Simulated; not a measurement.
FOS, charge -1, singlet, geometry from GFN2-xTB (a state made from the parent by changing its charge) (a gas-phase anion, which may not be bound at this level). Base run: CCSD(T)/STO-3G.

Here is a job for the program.
Input:
```yaml
crystal:
  periodic: [false, false, false]
  atoms:
    - {symbol: O, position_ang: [-1.27463780, -0.53638971, 0.03060707]}
    - {symbol: S, position_ang: [-0.16339039, 0.49202340, 0.00116830]}
    - {symbol: F, position_ang: [1.42348318, -0.39791743, -0.02928327]}
basis:
  gaussian:
    orbitals: STO-3G
total_charge: -1
magnetization: {spin_polarized: false}
correlation: {method: ccsd_t}
```

The base run was repeated with changes; each row names its change, and settings that it needs were set with it.

```tsv
change	ΔE vs base (mEh)	MP2 correlation (Eh)	CC correlation without the perturbative part (Eh)	basis functions
base	0.000	-0.07526	-0.09820	19
method = rpa	…	-	-	19
method = mp2	…	-0.07526	-	19
reference functional = pbe0	0.828	-	-0.11153	19
method = ccsd	…	-0.07526	-0.09820	19
lower_state_search = off	0.000	-0.07526	-0.09820	19
accuracy = high	-0.004	-0.07526	-0.09820	19
electrons = all	-0.436	-0.07582	-0.09861	19
fitting = cc-pVTZ-JKFIT (mean field), cc-pVTZ-RIFIT (correlation)	0.004	-0.07524	-0.09818	19
method = bccd_t	0.247	-0.07526	-0.09718	19
```

Task: Fill in the missing entries.

Result: 
- method = rpa, ΔE vs base (mEh): 12.337
- method = mp2, ΔE vs base (mEh): 28.798
- method = ccsd, ΔE vs base (mEh): 5.857

The program warned in this series: the method lies far from an estimate of full CI.

A gas-phase anion may not be bound at this level; its values then depend on the basis.
